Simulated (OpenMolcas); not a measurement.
# Multiconfigurational calculation on Yb⁴⁺

Input:

```
&GATEWAY
Coord
1

Yb 0.0 0.0 0.0
Basis=ANO-RCC-VQZP
Group=XYZ
NoMove
AngMom=0.0 0.0 0.0
AMFI
&SEWARD
Relativistic=R03O02
* reference wave functions (RASSCF and RASSI steps not shown): 12 electrons in 7 orbitals (4f)
>>> COPY JOB001 $Project.JobIph
&CASPT2
Multistate=21 1 2 3 4 5 6 7 8 9 10 11 12 13 14 15 16 17 18 19 20 21
Frozen=14 9
IPEA=0.2
Sig1=0.5
MaxIter=60
WThr=0.0 0.3 0.05
PrWF=0.5
NoMix
>>> COPY JOB002 $Project.JobIph
&CASPT2
Multistate=27 1 2 3 4 5 6 7 8 9 10 11 12 13 14 15 16 17 18 19 20 21 22
23 24 25 26 27
Frozen=14 9
IPEA=0.2
Sig1=0.5
MaxIter=60
WThr=0.0 0.3 0.05
PrWF=0.5
NoMix
```

Launched by
```bash
OMP_NUM_THREADS=1 MOLCAS_MEM=2252 MOLCAS_PROJECT=a pymolcas a.inp > a.log  # once for each step of the input, in one work folder
```

Output, cut to the results:

```
--- CASPT2 ---
Orbital specifications:
      -----------------------

      Symmetry species                           1   2
                                                ag  au
      Frozen orbitals                           14   9
      Inactive orbitals                          1   3
      Active orbitals                            0   7
      Secondary orbitals                        51  55
      Deleted orbitals                           0   0
      Number of basis functions                 66  74
Type of calculation                        MS-CASPT2
      Fock operator                              state-specific
      IPEA shift                                 0.20
      Real shift                                 0.00
      Imaginary shift                            0.00
      Sigma^1 regularizer                        0.50
      The input orbitals will be transformed to quasi-canonical
Reference energy:      -14053.8840158612
      E2 (Non-variational):      -0.8963611909
      Shift correction:          -0.0001119811
      E2 (Variational):          -0.8964731720
      Total energy:          -14054.7804890332
      Residual norm:              0.0000000756
      Reference weight:           0.90785
      Contributions to the CASPT2 correlation energy
      Active & Virtual Only:         -0.4107397688
      One Inactive Excited:          -0.3034905031
      Two Inactive Excited:          -0.1821309190
Reference energy:      -14053.8840158612
      E2 (Non-variational):      -0.8962738754
      Shift correction:          -0.0001111507
      E2 (Variational):          -0.8963850262
      Total energy:          -14054.7804008874
      Residual norm:              0.0000000894
      Reference weight:           0.90788
      Contributions to the CASPT2 correlation energy
      Active & Virtual Only:         -0.4106986838
      One Inactive Excited:          -0.3034389367
      Two Inactive Excited:          -0.1821362549
::    CASPT2 Root  1     Total energy: -14054.78048903
::    CASPT2 Root  2     Total energy: -14054.78040089
::    CASPT2 Root  3     Total energy: -14054.78038614
::    CASPT2 Root  4     Total energy: -14054.78032864
::    CASPT2 Root  5     Total energy: -14054.78033711
::    CASPT2 Root  6     Total energy: -14054.78035160
::    CASPT2 Root  7     Total energy: -14054.78033826
::    CASPT2 Root  8     Total energy: -14054.78044272
::    CASPT2 Root  9     Total energy: -14054.78044954
::    CASPT2 Root 10     Total energy: -14054.78058984
::    CASPT2 Root 11     Total energy: -14054.78056413
::    CASPT2 Root 12     Total energy: -14054.74775958
::    CASPT2 Root 13     Total energy: -14054.74778513
::    CASPT2 Root 14     Total energy: -14054.74779048
::    CASPT2 Root 15     Total energy: -14054.74774664
::    CASPT2 Root 16     Total energy: -14054.74773600
::    CASPT2 Root 17     Total energy: -14054.74774998
::    CASPT2 Root 18     Total energy: -14054.74771977
::    CASPT2 Root 19     Total energy: -14054.61918144
::    CASPT2 Root 20     Total energy: -14054.61918149
::    CASPT2 Root 21     Total energy: -14054.61918146
::    MS-CASPT2 Root  1     Total energy: -14054.78073009
::    MS-CASPT2 Root  2     Total energy: -14054.78068891
::    MS-CASPT2 Root  3     Total energy: -14054.78062022
::    MS-CASPT2 Root  4     Total energy: -14054.78058568
::    MS-CASPT2 Root  5     Total energy: -14054.78056800
::    MS-CASPT2 Root  6     Total energy: -14054.78042177
::    MS-CASPT2 Root  7     Total energy: -14054.78033667
::    MS-CASPT2 Root  8     Total energy: -14054.78029492
::    MS-CASPT2 Root  9     Total energy: -14054.78023476
--- CASPT2 ---
Orbital specifications:
      -----------------------

      Symmetry species                           1   2
                                                ag  au
      Frozen orbitals                           14   9
      Inactive orbitals                          1   3
      Active orbitals                            0   7
      Secondary orbitals                        51  55
      Deleted orbitals                           0   0
      Number of basis functions                 66  74
Type of calculation                        MS-CASPT2
      Fock operator                              state-specific
      IPEA shift                                 0.20
      Real shift                                 0.00
      Imaginary shift                            0.00
      Sigma^1 regularizer                        0.50
      The input orbitals will be transformed to quasi-canonical
Reference energy:      -14053.8391289944
      E2 (Non-variational):      -0.8969603704
      Shift correction:          -0.0001505889
      E2 (Variational):          -0.8971109594
      Total energy:          -14054.7362399537
      Residual norm:              0.0000001216
      Reference weight:           0.90808
      Contributions to the CASPT2 correlation energy
      Active & Virtual Only:         -0.4117751545
      One Inactive Excited:          -0.3030774305
      Two Inactive Excited:          -0.1821077854
Reference energy:      -14053.8391289944
      E2 (Non-variational):      -0.8973939825
      Shift correction:          -0.0001584439
      E2 (Variational):          -0.8975524264
      Total energy:          -14054.7366814208
      Residual norm:              0.0000001149
      Reference weight:           0.90795
      Contributions to the CASPT2 correlation energy
      Active & Virtual Only:         -0.4120432391
      One Inactive Excited:          -0.3032400377
      Two Inactive Excited:          -0.1821107058
::    CASPT2 Root  1     Total energy: -14054.73623995
::    CASPT2 Root  2     Total energy: -14054.73668142
::    CASPT2 Root  3     Total energy: -14054.73683417
::    CASPT2 Root  4     Total energy: -14054.73655769
::    CASPT2 Root  5     Total energy: -14054.73632316
::    CASPT2 Root  6     Total energy: -14054.73591749
::    CASPT2 Root  7     Total energy: -14054.73572953
...
```

Levels above the lowest, from the spin-orbit matrix with the single-state CASPT2 energies, averaged by term, on its diagonal:

```tsv
Configuration	Term	J	E (cm-1)	Measured (cm-1)	g	Term weight %	Second
4f12	3H	6	0.0	0.0	1.166	99	
4f12	3F	4	6420	6112	1.138	61	31 1G
4f12	3H	5	9730	9580	1.033	100	
4f12	3H	4	14780	14405	0.956	58	29 3F
4f12	3F	3	16900	16372	1.084	100	
4f12	3F	2	17820	16877	0.743	79	19 1D
4f12	1G	4	24830	24193	0.956	56	34 3H
4f12	1D	2	34180		1.114	48	34 3P
4f12	1I	6	42550	39038	1.001	99	
4f12	3P	1	45120	41081	1.501	100	
4f12	3P	0	46690	39792		100	
4f12	3P	2	46750	43120	1.311	64	33 1D
```

Against the 10 measured excited levels shown (the list in Tchang-Brillet, Wyart, Meftah and Ait Mammar, Atoms 6, 52 (2018)) the mean absolute deviation is 2100 cm-1; the largest miss in energy is 4f12 3P0: computed 46690, measured 39792 cm-1 (+17.3 %).

Notes on single computed levels and their measured partners. Energies are in cm-1, and the miss is computed minus measured.

```tsv
Level	Measured	Computed	Miss	Term weight %	Paired by	Pair
4f12 3P1	41081	45120	+4039	100	name (listed term from a fit)	firm
4f12 3P0	39792	46690	+6898	100	name (listed term from a fit)	firm
```

"Name" means that the configuration has one term of that name, and list and calculation one level of it with that J. These measured values were read from a digital text, not a scan. As paired, the computed order differs from the listed one for the levels of 4f12 3P. The spin-orbit step lacks a higher 1S term of 4f12, which would mix with 4f12 3P0 and lower it. The pairing is firm, so the calculation misses by these amounts.

Term energies are means over components that CASPT2 splits; among the terms shown or strongly mixed into the levels shown the widest spread is 1200 cm-1 (4f12 1I). Some high roots are left out of the spin-orbit mixing, which shifts the levels that they would mix with. Some firmly paired levels miss their measured energy by over 15 % even with CASPT2. Measured partners are found by configuration, term and J, whatever the size of the miss. A level has none where the measured list used here lacks it or the names do not pair, as when under 55 % of the level is one term. A level without a partner can miss by more than the paired ones, and the real levels can be mixed otherwise than the computed ones. Levels of configurations outside the active space are missing. The first state left out of the spin-orbit step lies near 90000 cm-1 above the lowest spin-free state of the reference (among the parities and spins computed), and the list stops at four fifths of that energy or lower.

The term weight is that of the spin-free term in the level, not the purity of its configuration.

The calculation behind this needed 86 s of wall time on one thread (processor not recorded).
